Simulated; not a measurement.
Values are calculated unless marked as measured or tabulated.
Question: The mean radii <r> (bohr) of the occupied orbitals of an atom or ion are listed with their occupations. Code: a radial shooting solver on a logarithmic mesh with Libxc functionals. Model: scalar-relativistic Kohn-Sham, PBEsol, spin-polarised, spherical densities, finite nucleus; Fermi nuclear charge, rms radius of each element as measured or else 0.836 A^(1/3) + 0.57 fm.

| orbital | occ. | <r> |
|---|---|---|
| 1s up | 1 | 0.01219 |
| 1s down | 1 | 0.01219 |
| 2s up | 1 | 0.05058 |
| 2s down | 1 | 0.05057 |
| 2p up | 3 | 0.04794 |
| 2p down | 3 | 0.04792 |
| 3s up | 1 | 0.1231 |

Name the element and its charge. Open shells, if any, are filled with parallel spins first.

Answer: Z = 99, einsteinium, charge +88: Es88+ in [Ne] 3s1. The 1s radius gives Z: for a bare nucleus <r> = (2 gamma + 1)/(2Z) with gamma = sqrt(1 - (Z/c)^2), 0.01203 bohr for Z = 99, and screening makes it slightly larger (0.01219 here). The occupations add up to 11, and the charge is Z minus that.

Run time: the calculation behind this took 0.1 s (wall time) on one thread (processor not recorded).
